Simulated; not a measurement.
Results of a calculation; reference values are marked as such.
All-electron atom: Sm3+ in [Xe] 4f5.

Level of theory: Dirac Kohn-Sham, PBE, spin-unpolarised, spherical densities, finite nucleus; open shells fill j = l - 1/2 first; Fermi nuclear charge, rms radius 5.0819 fm (a radial shooting solver on a logarithmic mesh with Libxc functionals).

Energy parts (hartree):
part                       energy
total                 -10432.3817
kinetic                11310.7275
electron-nucleus      -25495.3278
Hartree                 3987.6301
exchange-correlation    -235.4115

Orbitals (lengths in bohr, moments of r in powers of bohr; <r^-3> diverges for s and p1/2; r(max) is where P^2 peaks):
orbital	occ.	eigenvalue (hartree)	<r^-3>	r(max)	<r^4>
1s1/2	2	-1714.599	-	0.01449	1.318e-06
2s1/2	2	-281.0094	-	0.08231	0.0002114
2p1/2	2	-266.4267	-	0.06237	0.0001315
2p3/2	4	-244.2744	8887	0.06800	0.0001696
3s1/2	2	-62.48083	-	0.2339	0.008330
3p1/2	2	-56.20257	-	0.2209	0.007630
3p3/2	4	-51.71768	1855	0.2329	0.009234
3d3/2	4	-40.82490	309.4	0.1858	0.006800
3d5/2	6	-39.85108	277.2	0.1891	0.007215
4s1/2	2	-13.33602	-	0.5396	0.2075
4p1/2	2	-10.92644	-	0.5453	0.2384
4p3/2	4	-9.93810	409.9	0.5708	0.2876
4d3/2	4	-5.96959	57.68	0.5820	0.4206
4d5/2	6	-5.79226	51.05	0.5903	0.4469
5s1/2	2	-2.60651	-	1.248	6.626
5p1/2	2	-1.93586	-	1.356	10.48
5p3/2	4	-1.79185	59.31	1.426	12.83
4f5/2	5	-1.19676	6.901	0.6031	2.790
4f7/2	0	-1.17473	6.678	0.6078	2.937

The highest occupied level is 4f5/2 at -32.566 eV. For comparison, the ionisation energy in NIST's Atomic Spectra Database is 41.6 eV (semi-empirical). In exact Kohn-Sham theory the highest level is minus the ionisation energy, but local and semilocal functionals leave it too shallow, through self-interaction and a potential that decays too fast; potentials with the right tail come closer.

Beside tabulated values, note that spin-unpolarised runs miss the spin-polarisation part of the exchange energy of open shells.

Run time: the run behind this took 0.12 s on one thread (processor not recorded).
